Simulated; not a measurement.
Reaction (redistribution): `CC[SiH2][SnH3]` + `C[SiH](O)[SbH2]` → `CC[SiH2][SbH2]` + `C[SiH](O)[SnH3]`

Program: an electronic-structure code. Geometries: PBE0-D4/def2-TZVP. ΔE: electronic, gas phase. CCSD(T)/CBS adds triple-zeta CCSD(T) − MP2 to the extrapolated MP2 energy (def2 sets, frozen cores). DFT in def2-TZVPP. B3LYP here is the variant with VWN-RPA as its local correlation; programs differ in this. Elements past krypton have def2 core potentials. For Sb, Sn outer-core shells are correlated without core-valence functions, which leaves a few kJ/mol of doubt a bond. One conformer a species, not always the lowest.

```
             level  ΔE (kJ/mol)  difference from CCSD(T)/CBS
            PBE-D4          2.8                         -1.5
         r2SCAN-D4          2.9                         -1.4
           PBE0-D4          3.7                         -0.6
          B3LYP-D4          3.6                         -0.7
           ωB97X-V          4.6                          0.3
           ωB97M-V          4.5                          0.2
            B2PLYP          3.8                         -0.5
               PBE          2.6                         -1.7
            r2SCAN          2.8                         -1.5
              PBE0          3.5                         -0.8
             B3LYP          3.3                         -1.0
     HF/def2-TZVPP          4.7                          0.4
    MP2/def2-TZVPP          4.6                          0.3
SCS-MP2/def2-TZVPP          4.4                          0.1
   CCSD/def2-TZVPP          4.7                          0.4
CCSD(T)/def2-TZVPP          4.5                          0.2
     HF/def2-QZVPP          4.5                          0.2
    MP2/def2-QZVPP          4.4                          0.1
SCS-MP2/def2-QZVPP          4.2                         -0.1
      HF/CBS(def2)          4.5                          0.2
     MP2/CBS(def2)          4.3                          0.0
    CCSD/CBS(def2)          4.5                          0.2
       CCSD(T)/CBS          4.3                            0
```

Largest T1 diagnostic among the species: 0.013.

CCSD(T)/CBS has its own doubt, a few kJ/mol and more with outer-core shells, so smaller differences from it don't rank the levels.

Wall times of runs on species here (11 to 14 atoms): PBE-D4/def2-TZVPP single point (4 runs), 2 to 3 s each on 2 to 4 threads, plus one NVIDIA H100 GPU for one of the runs; B3LYP-D4/def2-TZVPP single point (4 runs), 1.9 to 6 s each on 2 to 4 threads, plus one NVIDIA H100 GPU for one of the runs; wB97M-V/def2-TZVPP single point (4 runs), 3 to 15 s each on 2 to 4 threads, plus one NVIDIA H100 GPU for one of the runs; CCSD(T)/def2-TZVPP single point (4 runs), 3.7 s to 4.8 min each on 2 to 4 threads, plus one NVIDIA H100 GPU for one of the runs. They ran on various AMD EPYC, Arm Neoverse and Intel Xeon processors. The hosts and some GPUs were shared with other jobs. The program was a development build.
